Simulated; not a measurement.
Reactions of CH6BGa, SMILES `B[CH2][GaH2]`.

Gas-phase electronic energies from the program, PBE0-D4/def2-TZVP geometries. CBS: MP2 limit from def2 TZ/QZ plus the TZ coupled-cluster correction, frozen cores. This one scheme is used for every species, atoms too. Functionals use def2-TZVPP. Open shells (•) are unrestricted, without spin–orbit coupling. Spin–orbit coupling would lower the free atoms: a little for B, C; clearly for Ga. For Ga, Ge outer-core shells are correlated without core-valence functions, so the limit isn't a true one: a few kJ/mol of doubt a bond, and 10 to 20 or more in all where bonds break to atoms. Scalar relativity is left out up to krypton. One conformer a species, not always the lowest.

| reaction | B2PLYP (kJ/mol) | ωB97X-V (kJ/mol) | HF/CBS(def2) (kJ/mol) | CCSD(T)/CBS(def2) (kJ/mol) |
| --- | --- | --- | --- | --- |
| `B[CH2][GaH2]` + `N[SiH3]` → `BN[SiH3]` + `[CH3][GaH2]` | -106 | -104 | -109 | -102 |
| `B[CH2][GaH2]` + ethylene → `C=C[CH2][GaH2]` + BH₃ | 72 | 69 | 83 | 66 |
| `B[CH2][GaH2]` + CH₃OH → `C[O][GaH2]` + `BC` | -51 | -50 | -60 | -42 |
| `B[CH2][GaH2]` + `C1[O][GeH2][O]1` → `[BH2][GeH]1[O]C[O]1` + `[CH3][GaH2]` | 47 | 45 | 42 | 46 |
| `B[CH2][GaH2]` → `[BH2][GaH][CH3]` | 54 | 52 | 52 | 51 |
| `B[CH2][GaH2]` → B• + C• + Ga• + 6 H• | 2821 | 2858 | 2209 | 2845 |
| `B[CH2][GaH2]` + `B1CN1` → `[GaH2][N]1BC1` + `BC` | -50 | -48 | -66 | -45 |
| `B[CH2][GaH2]` + `C=C[SiH2]N` → `BN[SiH2]C=C` + `[CH3][GaH2]` | -108 | -105 | -111 | -104 |

Largest T1 diagnostic: 0.015, for `C[O][GaH2]`.

Wall times of runs on species here (4 to 13 atoms): PBE0-D4/def2-TZVPP single point (17 runs), 0.45 to 6.5 s each; PBE0-D4/def2-TZVP vibrational analysis (16 runs), 3.5 s to 5.3 min each. They ran on 2 to 4 threads of various AMD EPYC, Arm Neoverse and Intel Xeon processors (where recorded). Some hosts were shared with other jobs. The program was a development build.
